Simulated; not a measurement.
**Relative stability**

The two ends of one reaction step of CH$_{9}$AsOSi, singlet (PBE0-D4/def2-TZVP).

A:

```
13
angstrom
Si -0.3135 0.9067 1.9261
O 1.3723 -0.5959 -1.3163
C 0.4568 -1.6641 -1.3369
H 0.2766 1.9454 2.8082
H -1.4079 0.2128 2.6520
H 0.7332 -0.0762 1.5486
H 0.9111 0.1893 -1.0090
As -1.2843 2.0104 0.0666
H 0.0487 -1.8839 -0.3416
H -0.3786 -1.4859 -2.0257
H 0.9981 -2.5455 -1.6820
H 0.0670 2.2773 -0.5873
H -1.4795 0.7096 -0.7028
```

B:

Si1  (0.626, -0.419, 1.685)
O2  (1.153, -0.612, 0.141)
C3  (0.494, -1.446, -0.782)
H4  (1.565, 0.521, 2.336)
H5  (-0.758, 0.135, 1.707)
H6  (0.607, -1.724, 2.404)
H7  (0.047, 1.783, -0.865)
As8  (-1.260, 2.508, -0.585)
H9  (-0.527, -1.098, -0.979)
H10  (1.051, -1.426, -1.720)
H11  (0.448, -2.482, -0.427)
H12  (-1.365, 2.998, -2.023)
H13  (-2.080, 1.263, -0.892)
(Å)

Computed with an electronic-structure code (basis: def2-TZVPP); correlated methods freeze the cores. Filled d shells of the heavier atoms are correlated. The def2 sets are not built for correlating such inner shells, so the correlated values are less sure here. B3LYP uses VWN-RPA correlation.

Which structure is lower at CCSD(T), and by how much? (An estimate is asked for; the value comes from the calculation.)

The calculation gives: B, by 57.0 kJ/mol (electronic energy, against the other). By their contacts, A is a complex of SiAsH₅ ([SiH3][AsH2]) + CH₄O ([CH3][OH]) and B is a complex of CH₆OSi ([CH3][O][SiH3]) + AsH₃.

All methods give the same order:

| method | E(B) − E(A) (kJ/mol) |
| --- | --- |
| SPW92 | -41.6 |
| PBE-D4 | -38.6 |
| BLYP-D4 | -56.5 |
| r2SCAN-D4 | -51.9 |
| B97M-V | -60.4 |
| PBE0-D4 | -42.8 |
| B3LYP-D4 | -58.6 |
| r2SCAN0-D4 | -52.4 |
| BHLYP-D4 | -64.6 |
| CAM-B3LYP-D4 | -64.9 |
| wB97X-V | -57.2 |
| wB97M-V | -57.0 |
| B2PLYP | -60.2 |
| PBE-QIDH | -50.9 |
| RPA on PBE | -60.8 |
| HF | -76.8 |
| MP2 | -57.9 |
| CCSD | -59.9 |
| CCSD(T) | -57.0 |

The T1 diagnostic stays at or below 0.012.

Labels in which every atom is bracketed show which atoms are joined, not bond orders.

For scale, one of the runs: CCSD(T)/def2-TZVPP, 278 basis functions, launched by `dft run in.yaml --threads 8 --pin off --events-out ev --progress --plain --max-ram 19148MiB`. Time: 3 min of wall clock on 8 CPU threads of an Arm Neoverse V2; the host was shared. Peak host memory: 7.8 GiB.
